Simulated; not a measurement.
`FC(F)(F)O[SiH3]` + `[F][AlH][SH]` → `[F][AlH][S][SiH3]` + `OC(F)(F)F`  (ligand exchange at the Si–O bond)

Gas-phase electronic energies from the program, PBE0-D4/def2-TZVP geometries. CCSD(T)/CBS is the MP2 limit (def2-TZVPP, def2-QZVPP) plus CCSD(T) − MP2 in def2-TZVPP, frozen cores. This one scheme is used for every species. DFT in def2-TZVPP. B3LYP here is the variant with VWN-RPA as its local correlation; programs differ in this. HSE06 is defined as in plane-wave codes. Each species was taken in one conformer, which may not be the lowest.

(1) Is it downhill or uphill in electronic energy at CCSD(T)/CBS, and by how much? (Estimate.)

(2) What do these levels give: B3LYP-D4, r2SCANh-D4, HSE06-D4, ωB97M-V, PBE, B3LYP? (Best estimate.)

(3) What do rigid-rotor, harmonic-oscillator terms from PBE0-D4/def2-TZVP frequencies (298.15 K, 1 bar) make of the CCSD(T)/CBS value? (Estimate.)

Largest T1 diagnostic among the species: 0.012.

Results:

(1) The program gave: Uphill: ΔE = +23.4 kJ/mol.

(2) Computed: B3LYP-D4 27.5, r2SCANh-D4 20.0, HSE06-D4 11.7, ωB97M-V 24.5, PBE 11.9, B3LYP 29.9 kJ/mol.

(3) The calculation gave: ΔZPE = +6.9 kJ/mol, ΔH = +30.6 kJ/mol, ΔS = 4 J/(mol·K), ΔG = +29.5 kJ/mol. Modes under 50 cm⁻¹ make the entropy rough.

Leaving LDA and LC-ωPBE aside and taking each functional with its dispersion term where it has one, the values, not all of them listed here, spread over 22.5 kJ/mol, from PBE-D4 to CAM-B3LYP-D4. In def2-TZVPP, CCSD(T) changes the Hartree–Fock value by −13.4 kJ/mol (the triples alone add −2.9 kJ/mol) and MP2 changes it by −16.2 kJ/mol. From BLYP to BHLYP (50 % exact exchange), in def2-TZVPP and without D4, ΔE moves by +3.8 kJ/mol.

Wall times of runs on species here (5 to 9 atoms): PBE-D4/def2-TZVPP single point (4 runs), 0.95 to 3.5 s each on 2 to 4 threads; LC-wPBE/def2-TZVPP single point, 3.7 s on 2 threads; MP2/def2-QZVPP single point (3 runs), 11 to 21 s each on 2 to 4 threads; CCSD(T)/def2-QZVPP single point, 4.3 min on 2 threads. The processor was Arm Neoverse V1 (where recorded). Some hosts were shared, and the program was a development build.
